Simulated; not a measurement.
Values are calculated unless marked as measured or tabulated.
Task: Level of theory: Dirac Kohn-Sham, PBE, spin-unpolarised, spherical densities, point nucleus; open shells fill j = l - 1/2 first (a radial shooting solver on a logarithmic mesh with Libxc functionals). Each species is in its NIST ground configuration. Rank Np, Lr, Th, Pu, Cf, Pa, Ac, Am, Es, Bk, Fm, U, Md, Cm, No by Delta-SCF ionisation energy (eV), largest first.

Result: No 6.913, Md 6.833, Fm 6.756, Np 6.749, Es 6.680, Cf 6.606, Bk 6.532, Th 6.428, Am 6.386, Pu 6.311, U 5.659, Pa 5.629, Cm 5.519, Ac 5.333, Lr 4.704.

Time and hardware: 30 timed runs behind this took 0.26 to 0.33 s of wall time each (median 0.3 s), on one thread (processor not recorded).
